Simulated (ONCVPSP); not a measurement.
What one change does to a pseudopotential (uranium (U), ONCV)

ONCVPSP 4.0.1 input, shortened (lines: element, Z, core and valence counts, functional; n l f; lmax; l rc ep ncon nbas qcut; lloc lpopt rc5 dvloc0; l nproj debl; icmod fcfact rcfact), PBEsol, scalar-relativistic:

```
  U 92.00   13    5  -116133      upf
    1    0    2.00
    2    0    2.00
    2    1    6.00
    3    0    2.00
    3    1    6.00
    3    2   10.00
    4    0    2.00
    4    1    6.00
    4    2   10.00
    4    3   14.00
    5    0    2.00
    5    1    6.00
    5    2   10.00
    5    3    3.00
    6    0    2.00
    6    1    6.00
    6    2    1.00
    7    0    2.00
    3
    0    2.50    0.00    4    7    6.10
    1    1.85    0.00    3    7    3.80
    2    4.00    0.00    4    8    4.10
    3    1.65    0.00    4    8    8.70
    4    5    1.65    0.00
    0    2    2.30
    1    2    2.20
    2    2    2.50
    3    2    3.20
    3    5.50    1.35
```

Change: core correction Teter function, fcfact 5.5, rcfact 2.1.

Cutoffs: the cutoffs (Ha) at which the residual kinetic energy of the hardest occupied pseudo-wave falls to 1 and 0.1 mHa per electron; they do not see the model core or the augmentation charge, which bear on the density cutoff. Errors are all-electron minus pseudo energies relative to the spin-unpolarised reference configuration.

Question: Predict the effect on cutoff, ghosts and configuration errors.

Answer: The potential gets neither clearly harder nor softer (40 Ha and 65 Ha → 40 Ha and 65 Ha); of the 3 tests that both files solve, the error grows in 3 and shrinks in 0 by more than 15 % and 0.3 meV (median size 13.0 → 172.0 meV); neither file shows a bound ghost. A model core, the more so a compact one, raises the density cutoff, which this test does not measure.

```csv
quantity,base,changed
"cutoff, loose",40 Ha,40 Ha
"cutoff, tight",65 Ha,65 Ha
bound ghosts,none,none
GHOST(+) flags under 300 eV,"s at 24.3 eV, p at 136.7 eV","s at 24.3 eV, p at 136.7 eV"
tests with a reliable result,3 of 4,3 of 4
"error for 5f3 6s2 6p6 6d1 7s1, meV [ΔE 6.75 eV]",-4.3,-21
"error for 5f3 6s2 6p6 6d1 7s0, meV [ΔE 18.78 eV]",-13,-197
"error for 5f3 6s1 6p6 6d1 7s2, meV [ΔE 52.89 eV]",-142,-172
s: phases at 2.53 bohr within 0.05 rad from the reference energy up to (Ha; the scan ends near 5),0.9,0.9
p: phases at 1.88 bohr within 0.05 rad from the reference energy up to (Ha; the scan ends near 5),3.6,3.6
d: phases at 4.07 bohr within 0.05 rad from the reference energy up to (Ha; the scan ends near 5),4.4,4.4
f: phases at 1.68 bohr within 0.05 rad from the reference energy up to (Ha; the scan ends near 5),to the end of the scan,to the end of the scan
"rms error of d²Exc/dni dnj with the model core, mHa",1.31,4.74
```

The phases are scanned on a grid, which can step over a narrow ghost, so a range of agreement may be shorter than given.

Timing: of two timed runs behind this, the shorter needed 7 s of wall time and the longer 7.7 s, on one thread (processor not recorded).
